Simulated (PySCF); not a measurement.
# ¹⁷O chemical shifts

Non-relativistic Hamiltonian, one averaged value for each set of equivalent atoms, one computed conformer, in vacuum. GFN2-xTB structure; shieldings: GIAO PBE0/pcSseg-1; PySCF 2.14.0 with density-fitted response routines.

Shieldings were converted by a linear fit to measured shifts: ¹⁷O: δ = 266.70 − 0.911σ (rms 10.7 ppm, 155 shifts, 12.2 ppm with the 3 outliers that the fit left out vs liquid water, solution or neat liquid). A few per cent of atoms miss by over 2 rms, more outside the fitted compound classes.

Question: Give the ¹⁷O shifts of `[SiH3]O[SiH2]Nc1ccccc1`, `N#C[Si@@H]1C[C@@H](C[SiH3])C=CO1`, `C[C@H](Cl)/C(=C/O[SiH3])C[SiH3]`, `COC[SiH2]SC`, `C=C(Cl)[SiH2]O[SiH2]C(C)C`, `O=CO[Si](O)(O)C(F)F`, `[SiH3]OC1=COC=C/C1=C/Cl`.

Answer: 
```json
{"compound": "[SiH3]O[SiH2]Nc1ccccc1", "environment": "oxygen bonded to 2 Si", "δ (ppm)": "-28.5"}
{"compound": "N#C[Si@@H]1C[C@@H](C[SiH3])C=CO1", "environment": "oxygen bonded to C, Si, in a 6-membered ring", "δ (ppm)": "50.6"}
{"compound": "C[C@H](Cl)/C(=C/O[SiH3])C[SiH3]", "environment": "oxygen bonded to C, Si", "δ (ppm)": "43.4"}
{"compound": "COC[SiH2]SC", "environment": "ether oxygen", "δ (ppm)": "-41.4"}
{"compound": "C=C(Cl)[SiH2]O[SiH2]C(C)C", "environment": "oxygen bonded to 2 Si", "δ (ppm)": "-21.2"}
{"compound": "[O:1]=[CH:2][O:3][Si:4]([OH:5])([OH:6])[CH:7]([F:8])[F:9]", "environment": "O1: carbonyl oxygen", "δ (ppm)": "386.2"}
{"compound": "[O:1]=[CH:2][O:3][Si:4]([OH:5])([OH:6])[CH:7]([F:8])[F:9]", "environment": "O3: oxygen bonded to C, Si", "δ (ppm)": "164.5"}
{"compound": "[O:1]=[CH:2][O:3][Si:4]([OH:5])([OH:6])[CH:7]([F:8])[F:9]", "environment": "O5/6: oxygen bonded to Si, H (×2)", "δ (ppm)": "-1.7"}
{"compound": "[SiH3:1][O:2][C:3]1=[CH:4][O:5][CH:6]=[CH:7]/[C:8]1=[CH:9]/[Cl:10]", "environment": "O5: ether oxygen", "δ (ppm)": "126.1"}
{"compound": "[SiH3:1][O:2][C:3]1=[CH:4][O:5][CH:6]=[CH:7]/[C:8]1=[CH:9]/[Cl:10]", "environment": "O2: oxygen bonded to C, Si", "δ (ppm)": "22.5"}
```

Time and hardware: 7 timed runs behind this (PBE0/pcSseg-1 NMR shielding; inputs of 13 to 22 atoms) took 49 s to 2.2 min of wall time each (median 64 s), on one thread of various Arm Neoverse and Intel Xeon processors. The hosts were shared with other jobs, which can slow a run.
